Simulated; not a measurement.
Reactions of `[F][SbH][F]`.

Gas-phase electronic energies from the program, PBE0-D4/def2-TZVP geometries. CCSD(T)/CBS is the MP2 limit (def2-TZVPP, def2-QZVPP) plus CCSD(T) − MP2 in def2-TZVPP, frozen cores. This one scheme is used for every species, atoms too. DFT in def2-TZVPP. No spin–orbit coupling; open shells (•) take unrestricted orbitals. Spin–orbit coupling would lower the free atoms: a little for F. Elements past krypton have def2 core potentials. For Ga, Sb outer-core shells are correlated without core-valence functions, so the limit isn't a true one: a few kJ/mol of doubt a bond, and 10 to 20 or more in all where bonds break to atoms. Scalar relativity is left out up to krypton. Each species was taken in one conformer, which may not be the lowest.

| reaction | MP2/CBS(def2) (eV) | B97M-V (eV) | ωB97X-V (eV) | CCSD(T)/CBS(def2) (eV) |
| --- | --- | --- | --- | --- |
| `[F][SbH][F]` + `[OH]`• → `[F][Sb][F]`• + H₂O | -2.76 | -2.27 | -2.37 | -2.48 |
| `[F][SbH][F]` + F• → `[F][Sb][F]`• + H–F | -3.48 | -2.94 | -3.03 | -3.16 |
| `[F][SbH][F]` + H₂S → `[F][SbH][SH]` + H–F | -0.13 | 0.13 | 0.08 | -0.06 |
| `[F][SbH][F]` + `C[O][GaH][CH3]` → `C[O][Sb]([F])[F]` + `[CH3][GaH2]` | -0.11 | -0.09 | -0.06 | -0.06 |
| `[F][SbH][F]` + `[AlH3]` → `[F][SbH][AlH2]` + H–F | 0.05 | 0.44 | 0.22 | 0.07 |
| `[F][SbH][F]` + `F[C](F)F`• → `[F][Sb][F]`• + `FC(F)F` | -2.03 | -1.85 | -1.90 | -1.95 |
| `[F][SbH][F]` + `C[O][Ga]([F])[F]` → `C[O][SbH][F]` + `[F][Ga]([F])[F]` | 0.00 | 0.03 | 0.03 | 0.03 |
| `[F][SbH][F]` → H• + `[F][Sb][F]`• | 2.88 | 2.99 | 2.94 | 3.01 |
| `[F][SbH][F]` + CH₃OH → `C[O][SbH][F]` + H–F | 0.11 | 0.32 | 0.27 | 0.17 |
| `[F][SbH][F]` + H• → `[F][Sb][F]`• + H₂ | -1.68 | -1.68 | -1.73 | -1.76 |

Largest T1 diagnostic: 0.017, for `[F][Sb][F]`•.

Wall times of runs on species here (2 to 11 atoms): PBE0-D4/def2-TZVPP single point (19 runs), 0.05 to 7 s each; wB97X-V/def2-TZVPP single point (19 runs), 0.15 to 15 s each; PBE0-D4/def2-TZVP relaxation (19 runs), 0.15 s to 2 min each; PBE0-D4/def2-TZVP vibrational analysis (19 runs), 0.15 s to 5.2 min each. They ran on 2 to 4 threads of various AMD EPYC, Arm Neoverse and Intel Xeon processors (where recorded). Some hosts were shared, and the program was a development build.
